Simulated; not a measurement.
One change: `C[SiH](F)SS` becomes `C[SiH](F)[SiH2]N`.

PBE0-D4/def2-TZVP geometries, multiplicity 1. Each molecule was computed in one conformer, which needn't be the lowest.

| property | `C[SiH](F)SS` |
| --- | --- |
| size of the dipole moment (B3LYP/def2-TZVPP) / D | 1.18 |
| LUMO energy (PBE/def2-TZVPP) / eV | -2.23 |
| HOMO–LUMO gap (PBE0/def2-TZVPP) / eV | 6.04 |
| LUMO energy (ωB97M-V/def2-TZVPP) / eV | 0.81 |
| LUMO energy (PBE0/def2-TZVPP) / eV | -1.26 |
| HOMO energy (PBE0/def2-TZVPP) / eV | -7.30 |

(1) Give the same properties after the change, and the shifts. (Estimate.)

Results:

(1) The calculation gave: 
| property | `C[SiH](F)[SiH2]N` | shift |
| --- | --- | --- |
| size of the dipole moment (B3LYP/def2-TZVPP) / D | 2.71 | 1.53 |
| LUMO energy (PBE/def2-TZVPP) / eV | -1.25 | 0.98 |
| HOMO–LUMO gap (PBE0/def2-TZVPP) / eV | 6.85 | 0.81 |
| LUMO energy (ωB97M-V/def2-TZVPP) / eV | 1.24 | 0.43 |
| LUMO energy (PBE0/def2-TZVPP) / eV | -0.41 | 0.85 |
| HOMO energy (PBE0/def2-TZVPP) / eV | -7.26 | 0.04 |

The zero-point energy changes by 82.6 kJ/mol with +9 modes. Dipoles are sizes alone; their direction can turn.

Positive LUMOs are unbound, so they and the gaps depend on the basis.

B3LYP here is the variant with VWN-RPA as its local correlation; programs differ in this.

Wall times of runs on species here (10 to 13 atoms): PBE0-D4/def2-TZVPP single point (2 runs), 3.2 to 3.8 s each; PBE0-D4/def2-TZVP vibrational analysis (2 runs), 2.1 to 3.1 min each. They ran on 4 threads of AMD EPYC 7B13 or Arm Neoverse V1 (where recorded). Some hosts were shared, so the times are rough. The program was a development build.
